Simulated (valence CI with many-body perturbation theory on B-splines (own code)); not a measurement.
# Bh²⁶⁺: calculated level list

Computed by configuration interaction combined with many-body perturbation theory (CI+MBPT): three valence electrons over a frozen Dirac-Fock core [Xe] 4f14 5d10, radial functions for each j: 7 s, 7 p, 7 d, 7 f, 4 g, 2 h, with the one-electron correlation potential Σ1, the two-electron term Σ2, the three-electron term Σ3, Breit, model QED; selected CI, second order for the rest, scaled by the run's own slope (own B-spline code, finite nucleus).

The last digits are not significant, and no measured levels were compared; by estimate large intervals hold to a few tenths of a per cent, small ones and those within an open d or f shell to about a per cent. Excitations out of the core, of the other parity, are not computed and may begin above about 142 eV (a cautious bound); beyond it only levels of the ground parity were kept, without lifetimes. The start configuration was taken from a lighter ion of the sequence.

Levels 46 to 90 of 191, with energies above the lowest level, (5f5/2^2 6s) J=7/2. "Leading %" is the weight of the configuration and term that name the level; weights of strongly mixed levels are sums over their largest components and can fall short. In the jj column 3d3/2^4 stands for four electrons in 3d with j = 3/2. Lifetimes count E1, E2, E3, M1 and M2 decay at the calculated energies, and are blank where another channel may lead or the interval is too uncertain; long ones can be off by a factor of two.

```csv
No.,Configuration,Term,J,E (cm⁻¹),Leading %,Lifetime,Second component,Leading jj
46,5f3,2D°,5/2,125900,71,20.0 μs,18 % 5f3 4F°,5f5/2 5f7/2^2 (96 %)
47,5f3,4D°,7/2,127230,73,15.2 μs,14 % 5f3 2F°,5f5/2^2 5f7/2 (51 %)
48,5f3,2H°,9/2,128120,47,11.2 μs,30 % 5f3 4G°,5f5/2 5f7/2^2 (86 %)
49,5f2 6s,2D,5/2,130330,50,11.4 μs,40 % 5f2 6s 4P,5f7/2^2 6s (99 %)
50,5f3,2P°,1/2,131730,60,6.49 μs,39 % 5f3 4D°,5f5/2 5f7/2^2 (98 %)
51,5f3,4G°,11/2,132110,41,11.1 μs,34 % 5f3 2I°,5f5/2 5f7/2^2 (94 %)
52,5f3,2I°,13/2,135930,88,30.1 μs,12 % 5f3 2K°,5f5/2 5f7/2^2 (98 %)
53,5f3,2D°,3/2,138790,47,2.09 μs,37 % 5f3 4D°,5f5/2 5f7/2^2 (95 %)
54,5f3,2L°,17/2,139490,100,934 μs,,5f5/2 5f7/2^2 (100 %)
55,5f2 6s,2P,3/2,139710,57,2.39 μs,35 % 5f2 6s 2D,5f7/2^2 6s (91 %)
56,5f3,2F°,5/2,144790,50,4.68 μs,31 % 5f3 4D°,5f5/2 5f7/2^2 (96 %)
57,5f3,2G°,9/2,156680,74,8.21 μs,10 % 5f3 4F°,5f5/2 5f7/2^2 (56 %)
58,5f3,2G°,7/2,157490,44,3.30 μs,41 % 5f3 2F°,5f5/2 5f7/2^2 (56 %)
59,5f3,2K°,15/2,158660,55,74.9 μs,27 % 5f3 4I°,5f7/2^3 (86 %)
60,5f3,2F°,7/2,165830,57,737 ns,32 % 5f3 2G°,5f5/2 5f7/2^2 (87 %)
61,5f3,2G°,9/2,171010,59,3.96 μs,27 % 5f3 2H°,5f7/2^3 (61 %)
62,5f3,2D°,3/2,176580,46,9.24 μs,37 % 5f3 2P°,5f7/2^3 (97 %)
63,5f3,2H°,11/2,176660,54,4.35 μs,28 % 5f3 4G°,5f7/2^3 (92 %)
64,5f2 6s,2S,1/2,178510,78,4.67 μs,12 % 5f2 6s 4P,5f7/2^2 6s (94 %)
65,5f3,2D°,5/2,183910,55,2.10 μs,27 % 5f3 2F°,5f7/2^3 (60 %)
66,5f3,2F°,5/2,219400,89,922 ns,7 % 5f3 2D°,5f5/2 5f7/2^2 (61 %)
67,5f3,2F°,7/2,225650,70,990 ns,18 % 5f3 2G°,5f7/2^3 (81 %)
68,5f 6s 6p,4G,5/2,335580,64,1.85 ns,14 % 5f 6s 6p 4F,5f5/2 6s 6p1/2 (100 %)
69,5f2 6p,4I°,9/2,345080,56,75.6 ps,33 % 5f2 6p 2H°,5f5/2^2 6p1/2 (99 %)
70,5f 6s 6p,4G,7/2,357830,41,163 ps,30 % 5f 6s 6p 2G,5f5/2 6s 6p1/2 (97 %)
71,5f2 6p,2G°,7/2,362380,41,67.1 ps,35 % 5f2 6p 4H°,5f5/2^2 6p1/2 (99 %)
72,5f2 6p,4G°,5/2,363000,52,73.0 ps,36 % 5f2 6p 2F°,5f5/2^2 6p1/2 (97 %)
73,5f 6s 6p,4F,3/2,363740,51,164 ps,37 % 5f 6s 6p 2D,5f5/2 6s 6p1/2 (99 %)
74,5f 6s 6p,2D,5/2,365230,27,149 ps,20 % 5f 6s 6p 4D,5f5/2 6s 6p1/2 (98 %)
75,6s2 6p,2P°,1/2,366820,93,2.12 ns,4 % 5f2 6p 2P°,6s^2 6p1/2 (93 %)
76,5f2 6p,2D°,3/2,372850,43,69.3 ps,33 % 5f2 6p 4F°,5f5/2^2 6p1/2 (95 %)
77,5f 6s 6p,4D,7/2,389940,39,1.72 ns,27 % 5f 6s 6p 4F,5f7/2 6s 6p1/2 (99 %)
78,5f2 6p,4I°,11/2,399980,52,72.0 ps,18 % 5f2 6p 2I°,5f5/2 5f7/2 6p1/2 (100 %)
79,5f2 6p,4H°,9/2,400510,28,71.1 ps,21 % 5f2 6p 4G°,5f5/2 5f7/2 6p1/2 (100 %)
80,5f2 6p,4G°,7/2,404230,36,72.0 ps,18 % 5f2 6p 4F°,5f5/2 5f7/2 6p1/2 (99 %)
81,5f2 6p,4D°,1/2,407960,42,72.8 ps,33 % 5f2 6p 2P°,5f5/2^2 6p1/2 (87 %)
82,5f2 6p,4F°,5/2,408130,36,71.1 ps,24 % 5f2 6p 4D°,5f5/2 5f7/2 6p1/2 (99 %)
83,5f 6s 6p,2G,9/2,412040,38,161 ps,34 % 5f 6s 6p 4G,5f7/2 6s 6p1/2 (99 %)
84,5f2 6p,2H°,9/2,413880,31,68.1 ps,13 % 5f2 6p 4G°,5f5/2 5f7/2 6p1/2 (99 %)
85,5f 6s 6p,2D,5/2,416620,40,150 ps,34 % 5f 6s 6p 2F,5f7/2 6s 6p1/2 (97 %)
86,5f 6s 6p,2G,7/2,418000,46,136 ps,27 % 5f 6s 6p 2F,5f7/2 6s 6p1/2 (98 %)
87,5f2 6p,2F°,7/2,418310,36,66.9 ps,20 % 5f2 6p 4G°,5f5/2 5f7/2 6p1/2 (99 %)
88,5f2 6p,2D°,3/2,425580,28,71.6 ps,24 % 5f2 6p 4D°,5f5/2 5f7/2 6p1/2 (94 %)
89,5f2 6p,2K°,13/2,425980,38,72.2 ps,36 % 5f2 6p 2I°,5f5/2 5f7/2 6p1/2 (89 %)
90,5f2 6p,2H°,11/2,431080,39,67.2 ps,34 % 5f2 6p 4G°,5f5/2 5f7/2 6p1/2 (80 %)
```

The run behind this took 2 min of wall time on one thread of Intel Xeon at 2.3 GHz. The host was shared with other jobs.
